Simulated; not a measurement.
Valence configurations of No2+ (all share [Rn]). All-electron calculation, scalar-relativistic Kohn-Sham, r2SCAN, spin-polarised, spherical densities, finite nucleus; open shells are filled with parallel spins first (spin-orbit coupling, left out, can overturn this in heavy ions); meta-GGA in the generalised Kohn-Sham scheme; Fermi nuclear charge, rms radius 5.9 fm (estimated from 0.836 A^(1/3) + 0.57 fm). Program: a radial shooting solver on a logarithmic mesh with Libxc functionals. Energies are relative to 5f14; eigenvalues in eV for spin up.

valence           E (eV)  moment (Bohr magnetons)    e(5f)    e(6d)    e(7p)    e(7s)
5f14               0.000                        0  -20.958        -        -        -
5f13.5 7s0.5       3.226                        1  -24.525        -        -  -17.011
5f13 7p1          13.698                        2  -29.924        -  -12.764        -
5f12 6d2          21.941                        4  -31.965  -16.598        -        -
5f12 6d1 7s1      20.068                        4  -33.823  -17.769        -  -19.822
5f13.5 7p0.5       6.221                        1  -25.425        -  -11.436        -
5f12.5 6d0.5 7s1  13.312                        3  -30.993  -16.748        -  -19.204
5f13 6d1           9.773                        2  -26.477  -14.640        -        -
5f11 6d2 7s1      35.520                        6  -39.483  -19.678        -  -20.912
5f13 7s1           7.189                        2  -28.156        -        -  -18.515

NIST lists [Rn] 5f14 as the ground configuration; this level of theory agrees among the configurations tried. The energies are those of spherical high-spin densities, not of single terms.

Run times: 10 timed runs behind this took 0.41 to 0.43 s of wall time each (median 0.42 s), on one thread (processor not recorded).
